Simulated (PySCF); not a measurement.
# CH₃B (charge 0, multiplicity 1)

Calculation: PBE0-D3(BJ)/def2-TZVP run with PySCF. In this run the bonds changed from the drawn structure B[CH].

```
Quantity                        Value
-------------  ----------------------
HOMO                         -6.74 eV
dipole moment                  0.58 D
LUMO                         -1.45 eV
HOMO–LUMO gap                 5.29 eV
total energy              -1758.23 eV
cost           roughly 5 core-seconds
```

Bond lengths (Å): B1–C2 1.374, B1–H3 1.175, C2–H4 1.086, C2–H5 1.086. Angles (°): C2–B1–H3 180.0, B1–C2–H4 122.5, B1–C2–H5 122.5, H4–C2–H5 115.0.
Charge 0, spin multiplicity 1.
